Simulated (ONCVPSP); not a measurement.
**Building the ONCV potential for I (PBEsol, scalar-relativistic).**

iodine (I), optimised norm-conserving Vanderbilt (ONCV), made with ONCVPSP 4.0.1 (PBEsol, scalar-relativistic). Core [Kr], reference 4d10 5s2 5p5. Waves: 5s: rc 1.85 bohr, ncon 3, nbas 6, qcut 4.5 1/bohr, 2 projectors, debl 0.5 Ha; 5p: rc 2.00 bohr, ncon 3, nbas 7, qcut 3.8 1/bohr, 1 projector; 4d: rc 1.00 bohr, ncon 4, nbas 7, qcut 11.1 1/bohr, 3 projectors, debl 3.9 Ha. Local part: polynomial inside 0.90 bohr (lpopt 2, dvloc0 4 Ha). Core correction: Teter function, fcfact 2, rcfact 1.1.

All-electron outer shells of the reference configuration (PBEsol, scalar-relativistic, ld1.x):

```
shell  level (eV)  outermost node (bohr)  outermost maximum (bohr)
   4s     -180.33                   0.37                      0.68
   4p     -127.38                   0.37                      0.72
   4d      -50.21                   0.35                      0.78
   5s      -17.45                   0.88                      1.70
   5p       -7.10                   0.96                      2.02
```

Question: Does this generation succeed?

Answer: No. ONCVPSP 4.0.1 stopped with "ERROR pspot: first pseudo wave function has node, program will stop": the optimised pseudo-wave of the first projector has a node, so the radial equation cannot be inverted for a potential. It happened in the s channel.

Timing: the ONCVPSP run behind this lasted 0.19 s of wall time on one thread (processor not recorded).
